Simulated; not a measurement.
Neutral europium, 63 electrons, occupied as [Xe] 4f7 6s2. All-electron calculation, scalar-relativistic Kohn-Sham, exchange-only r2SCAN, spin-polarised, spherical densities, finite nucleus; open shells are filled with parallel spins first (spin-orbit coupling, left out, can overturn this in heavy ions); meta-GGA in the generalised Kohn-Sham scheme; Fermi nuclear charge, rms radius 5.1115 fm. Program: a radial shooting solver on a logarithmic mesh with Libxc functionals.

Normalised radial functions P(r) = r R(r), r in bohr:

| r | 5s down | 6s down |
|---|---|---|
| 0.001087 | 0.0420 | 0.0106 |
| 0.001485 | 0.0539 | 0.0137 |
| 0.002045 | 0.0688 | 0.0174 |
| 0.002794 | 0.0860 | 0.0218 |
| 0.003817 | 0.1052 | 0.0267 |
| 0.005215 | 0.1248 | 0.0317 |
| 0.007124 | 0.1415 | 0.0359 |
| 0.009811 | 0.1494 | 0.0379 |
| 0.0134 | 0.1393 | 0.0353 |
| 0.01831 | 0.1009 | 0.0256 |
| 0.02502 | 0.0261 | 0.0066 |
| 0.03418 | -0.0809 | -0.0206 |
| 0.04707 | -0.1926 | -0.0489 |
| 0.0643 | -0.2374 | -0.0602 |
| 0.08784 | -0.1442 | -0.0364 |
| 0.12 | 0.0927 | 0.0238 |
| 0.1653 | 0.3229 | 0.0819 |
| 0.2258 | 0.2658 | 0.0664 |
| 0.3084 | -0.1371 | -0.0367 |
| 0.4214 | -0.4994 | -0.1260 |
| 0.5757 | -0.3090 | -0.0691 |
| 0.7928 | 0.3860 | 0.1113 |
| 1.083 | 0.9229 | 0.2147 |
| 1.48 | 0.9174 | 0.1119 |
| 2.021 | 0.5451 | -0.1409 |
| 2.762 | 0.1952 | -0.3872 |
| 3.803 | 0.0369 | -0.5130 |
| 5.195 | 0.0047 | -0.4479 |
| 7.098 | 0.0003 | -0.2653 |
| 9.697 | 0.0000 | -0.0987 |
| 13.25 | 0.0000 | -0.0211 |

5s down: eigenvalue -42.491 eV, 4 radial nodes at r = 0.0272, 0.108, 0.282, 0.672 bohr, <r> = 1.42 bohr, 90 % of the charge inside 2.05 bohr. 6s down: eigenvalue -2.879 eV, 5 radial nodes at r = 0.0272, 0.108, 0.281, 0.657, 1.72 bohr, <r> = 4.72 bohr, 90 % of the charge inside 7.01 bohr.

The run behind this took 0.23 s of wall time on one thread (processor not recorded).
